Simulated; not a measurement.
Trial structure: CrO2F2, start shape: square planar, trans F/O, F/O.

```xyz
5

Cr     0.0229     0.0229     0.0000
O      1.8611     0.0229     0.0000
O      0.0229     1.8611     0.0000
F     -1.9299     0.0229     0.0000
F      0.0229    -1.9299     0.0000
```
Charge 0, spin multiplicity 1.

Question: What does the optimisation end at, by PBE0-D3(BJ)/def2-TZVP, restricted as run?

Answer: After 12 energy evaluations the energy has fallen by 82.2 kcal/mol and the intended bonds are there, in a shape that is four-coordinate with largest angles of 168° and 168°, trans F/O, F/O. The end point (C2v): saddle of order 2, 309i, 67i cm⁻¹. The lowest imaginary mode moves mainly O2, O3, F4, F5. The symmetry of the start probably held the run here.
Followed downhill from there, the structure relaxes by a further 96.5 kcal/mol and now the bonds are those of the previous point, in a shape that is tetrahedral (now against before: Cr–F 1.70 against 1.81 Å; sorted bond angles differing by up to 58°). The end point (C2v): minimum.

Final distances Cr1–O2 1.535 Å, Cr1–O3 1.535 Å, Cr1–F4 1.699 Å, Cr1–F5 1.699 Å; angles at Cr1 108, 110, 110, 110, 110, 110°.

Bonds are judged by distance (1.2 times the sum of covalent radii, 1.32 for bridging hydrogen, 1.5 where pieces are held stiffly; atoms across a flat four-ring of two O, N, S or halogen bridges, and doubly bridged s-block atoms, are not joined).
